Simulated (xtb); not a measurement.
xtb input:

```bash
xtb mol.xyz --gfn 2 --ohess tight --chrg 0 --uhf 1
```
mol.xyz:
```
15

C     -2.16131401    -0.06820909    -0.07118176
C     -0.78469973    -0.43060716    -0.53492180
C      0.32608491     0.25992920     0.29577998
C      1.71227434    -0.07115488    -0.21689576
C      2.79155399     0.54128749     0.63036952
O      2.63655286     1.20032091     1.64690313
H     -2.29237076    -0.43121545     0.99224655
H     -2.88897759    -0.56606015    -0.67611910
H     -2.28157800     1.00804786    -0.06880639
H     -0.62355434    -1.54273416    -0.53827416
H     -0.62531397    -0.03354722    -1.61584489
H      0.19838248    -0.09737935     1.36067351
H      0.17417030     1.32022628     0.33903965
H      1.87052260    -1.19818161    -0.20956030
H      1.87183950     0.24800299    -1.25140663
```

Task: Which total energy does the run end on?

Result: -19.27214 Eh (GFN2-xTB).
